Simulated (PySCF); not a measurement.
Po (polonium, neutral): UHF calculation

Configuration: [Xe] 4f14 5d10 6s1 6p4 7s1, high-spin 5P determinant (an excited configuration). Computed with PySCF 2.14 in aug-cc-pwCVTZ-DK3, with the spin-free X2C one-electron Hamiltonian (Gaussian nucleus).

```
Total energy                                                  : -22188.697673 hartree
One-electron energy                                           : -30302.9396 hartree
Hartree (Coulomb) energy                                      : 8520.9772 hartree
Exchange energy                                               : -406.7352 hartree
⟨S²⟩                                                          : 6.0168
⟨L²⟩                                                          : 2.104
Sum of ⟨r⟩                                                    : 53.63 bohr
Sum of ⟨r²⟩                                                   : 100.2 bohr²
Traceless quadrupole moment −½Σ⟨3z² − r²⟩ along its main axis : -0.332 e·bohr²
Langevin diamagnetic susceptibility                           : -79.4 ×10⁻⁶ cm³/mol
```

```csv
shell,electrons,mean orbital energy (hartree),spread (hartree),"rms radius, mean of both spins (bohr)"
1s α,1,-3439.48909,0,0.0175
1s β,1,-3439.48051,0,0.0175
2s α,1,-626.88340,0,0.0706
2s β,1,-626.87868,0,0.0706
2p α,3,-537.81565,0.00147,0.0654
2p β,3,-537.81260,0.00080,0.0654
3s α,1,-155.06558,0,0.180
3s β,1,-155.05725,0,0.180
3p α,3,-129.19782,0.00323,0.183
3p β,3,-129.19214,0.00014,0.183
3d α,5,-102.11718,0.00268,0.168
3d β,5,-102.11546,0.00204,0.168
4s α,1,-37.71877,0,0.393
4s β,1,-37.70372,0,0.393
4p α,3,-29.05926,0.00641,0.419
4p β,3,-29.04941,0.00118,0.419
4d α,5,-18.78239,0.00610,0.444
4d β,5,-18.77782,0.00477,0.444
4f α,7,-7.58463,0.00683,0.466
4f β,7,-7.58082,0.00566,0.466
5s α,1,-7.44824,0,0.866
5s β,1,-7.41145,0,0.866
5p α,3,-4.87378,0.01522,0.978
5p β,3,-4.85178,0.00080,0.978
5d α,5,-1.77156,0.01990,1.25
5d β,5,-1.73999,0.00843,1.25
6s α,1,-1.07988,0,2.18
6p α,3,-0.51189,0.04599,2.82
6p β,1,-0.34571,0,2.82
7s α,1,-0.12032,0,5.83
```

Spin-orbit coupling is strong in this species (close to jj coupling), so the high-spin LS determinant is a model state, not a physical level. The outer electron is Rydberg-like, and this basis confines it to a smaller radius and binds it less than a complete one would.

Densities and radii are taken from the X2C orbitals without a picture-change correction, which distorts them close to the nucleus.

Spin-orbit constants ζ (cm⁻¹) from the X2C one-electron operator on these orbitals: bare nucleus, nucleus screened by l(l+1)(2l+1)/3 electrons, and screened by the Breit-Pauli mean field of the electrons.

```json
{"shell": "2p", "bare": "12110000", "screened nucleus": "11820000", "mean field": "n/a"}
{"shell": "3p", "bare": "2751000", "screened nucleus": "2686000", "mean field": "n/a"}
{"shell": "3d", "bare": "420100", "screened nucleus": "370100", "mean field": "n/a"}
{"shell": "4p", "bare": "678900", "screened nucleus": "662800", "mean field": "n/a"}
{"shell": "4d", "bare": "93250", "screened nucleus": "82150", "mean field": "n/a"}
{"shell": "4f", "bare": "20250", "screened nucleus": "13500", "mean field": "n/a"}
{"shell": "5p", "bare": "127000", "screened nucleus": "124000", "mean field": "n/a"}
{"shell": "5d", "bare": "12100", "screened nucleus": "10660", "mean field": "n/a"}
{"shell": "6p", "bare": "13600", "screened nucleus": "13280", "mean field": "n/a"}
```

To first order the Landé constant is A = -3320 cm⁻¹, so the lowest level has J = 3 and lies 0.823 eV below the centre of the term. This holds in LS coupling only, and this species is close to jj coupling.
